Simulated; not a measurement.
Results of a calculation; reference values are marked as such.
Ionisation of neutral rutherfordium, [Rn] 5f14 6d2 7s2, to Rf+, [Rn] 5f14 6d1 7s2, under several functionals. Scalar-relativistic Kohn-Sham, spin-polarised, spherical densities, finite nucleus; open shells are filled with parallel spins first (spin-orbit coupling, left out, can overturn this in heavy ions); a radial shooting solver on a logarithmic mesh with Libxc functionals.

functional,E(Rf) (hartree),Exc (hartree),IE (eV),-e(HOMO) (eV),<r> HOMO (bohr),IE error (eV)
BLYP,-38462.3640,-594.0076,5.758,2.296,2.807,-0.262
revPBE,-38461.6304,-593.3546,5.889,2.470,2.800,-0.131
AM05,-38443.7863,-575.7578,5.953,2.501,2.771,-0.067
r2SCAN,-38465.6433,-592.5853,5.970,2.540,2.750,-0.050
PBE,-38460.9068,-592.6113,5.936,2.505,2.799,-0.084
MS2 meta-GGA,-38460.4502,-590.0915,5.993,2.544,2.773,-0.027
SOGGA,-38451.3526,-583.1579,5.897,2.461,2.787,-0.123

NIST Atomic Spectra Database: 6.02 eV (theoretical). Closest: MS2 meta-GGA. The Delta-SCF values span 0.23 eV, the total energies 21.86 hartree. The highest occupied level is 6d. Open shells are spherical and high-spin; term and fine-structure splittings are not resolved. Spin-orbit splitting is averaged out at the scalar-relativistic level.

Cost: 14 timed runs behind this needed 0.25 to 0.3 s of wall time each (median 0.29 s), on one thread (processor not recorded).
